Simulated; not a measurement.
Cost and result up the ladder for (Me2Ga-mu-SMe)2 (C6H18Ga2S2) (28 atoms). The state is a singlet with charge 0. Geometry: PBE-D4/def2-SVP.

| atom | x (Å) | y (Å) | z (Å) |
| --- | --- | --- | --- |
| Ga1 | 1.214 | 1.111 | 0.158 |
| C2 | 0.803 | 2.966 | -0.411 |
| C3 | 2.910 | 0.403 | 0.905 |
| S4 | -0.600 | 0.413 | 1.621 |
| C5 | 0.239 | -0.678 | 2.837 |
| Ga6 | -1.207 | -1.118 | -0.170 |
| C7 | -2.926 | -0.464 | -0.911 |
| C8 | -0.735 | -2.956 | 0.408 |
| S9 | 0.578 | -0.387 | -1.650 |
| C10 | -0.288 | 0.726 | -2.826 |
| H11 | 1.100 | 3.676 | 0.389 |
| H12 | 1.359 | 3.237 | -1.332 |
| H13 | -0.279 | 3.106 | -0.604 |
| H14 | 2.906 | -0.704 | 0.956 |
| H15 | 3.758 | 0.710 | 0.260 |
| H16 | 3.095 | 0.798 | 1.925 |
| H17 | -0.531 | -1.261 | 3.377 |
| H18 | 0.947 | -1.371 | 2.347 |
| H19 | 0.787 | -0.043 | 3.559 |
| H20 | -3.116 | -0.885 | -1.920 |
| H21 | -3.760 | -0.774 | -0.249 |
| H22 | -2.946 | 0.641 | -0.986 |
| H23 | -1.289 | -3.246 | 1.325 |
| H24 | -0.998 | -3.677 | -0.393 |
| H25 | 0.350 | -3.056 | 0.610 |
| H26 | -0.866 | 0.106 | -3.537 |
| H27 | -0.973 | 1.420 | -2.305 |
| H28 | 0.470 | 1.308 | -3.383 |

The program on 4 threads of Arm Neoverse V1 on a shared host. Times are rough, and most runs start from the orbitals of an earlier one. PBE0-D4/def2-TZVP serves as the yardstick here, not as an exact answer. Differences are given only for rows in sets of like size (and for xTB, whose basis is part of the method), since another set adds its own error. Binding counts from free atoms at the same level (Ga doublet, C triplet, S triplet, H doublet; other spins of the atoms weren't run), without zero-point energy or a counterpoise term.

Correlated methods freeze 34 core orbitals; core or outer-core shells of Ga are correlated, in sets that lack core-valence functions. The rows differ in basis, and correlated rows in double-zeta sets carry the largest basis error.

Correlated methods converge slowly with the basis, most of all in double-zeta sets.

| level | functions | wall time |
| --- | --- | --- |
| PBE-D4/def2-SVP | 274 | 8.5 s |
| LDA (SPW92)/def2-TZVP | 464 | 9.5 s |
| PBE0-D4/def2-SVP | 274 | 14 s |
| MP2/def2-SVP | 274 | 17 s |
| PBE-D4/def2-TZVP (with forces) | 464 | 18 s |
| r2SCAN-D4/def2-TZVP | 464 | 28 s |
| PBE0-D4/def2-TZVP | 464 | 44 s |
| r2SCANh-D4/def2-TZVP | 464 | 59 s |

Problem. Estimate what each level gives for the binding energy per atom (eV).

Solution. 
| level | binding energy per atom (eV) | difference from PBE0-D4/def2-TZVP (eV) |
| --- | --- | --- |
| PBE-D4/def2-SVP | 3.80 | – |
| LDA (SPW92)/def2-TZVP | 4.21 | 0.47 |
| PBE0-D4/def2-SVP | 3.77 | – |
| MP2/def2-SVP | 3.58 | – |
| PBE-D4/def2-TZVP (with forces) | 3.78 | 0.03 |
| r2SCAN-D4/def2-TZVP | 3.75 | 0.00 |
| PBE0-D4/def2-TZVP | 3.75 | 0.00 |
| r2SCANh-D4/def2-TZVP | 3.73 | -0.01 |
